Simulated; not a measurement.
The numbers below are computed, except where a source is named.
All-electron atom: Cf49+ in [Kr] 4d10 4f3.

Level of theory: scalar-relativistic Kohn-Sham, exchange-only LDA, spin-polarised, spherical densities, point nucleus; open shells are filled with parallel spins first (spin-orbit coupling, left out, can overturn this in heavy ions) (a radial shooting solver on a logarithmic mesh with Libxc functionals).

Energy parts (hartree):
part                   energy
total             -31327.6867
kinetic            38369.1635
electron-nucleus  -76253.8692
Hartree             6968.7002
exchange            -411.6813

Orbitals (lengths in bohr, moments of r in powers of bohr):
orbital,occ.,eigenvalue (hartree),<r^2>
1s down,1,-5072.469,0.0002172
1s up,1,-5072.469,0.0002172
2s up,1,-1040.046,0.003218
2s down,1,-1040.033,0.003218
2p up,3,-858.0700,0.002992
2p down,3,-858.0575,0.002992
3s up,1,-329.1113,0.02045
3s down,1,-328.8926,0.02043
3p up,3,-279.1786,0.02245
3p down,3,-278.9434,0.02243
3d up,5,-240.8138,0.01871
3d down,5,-240.6264,0.01869
4s up,1,-140.7014,0.08540
4s down,1,-140.4018,0.08550
4p up,3,-123.2203,0.09796
4p down,3,-122.9458,0.09811
4d up,5,-108.1778,0.09990
4d down,5,-107.9044,0.1001
4f up,3,-94.41012,0.08460
4f down,0,-94.08303,0.08485

The highest occupied level is 4f up at -2569.0 eV. Summed over all electrons, <r^2> = 2.400 bohr^2, which gives a Langevin (diamagnetic) susceptibility term of -1.9 x 10^-6 cm^3/mol.

The run behind this needed 0.23 s of wall time on one thread (processor not recorded).
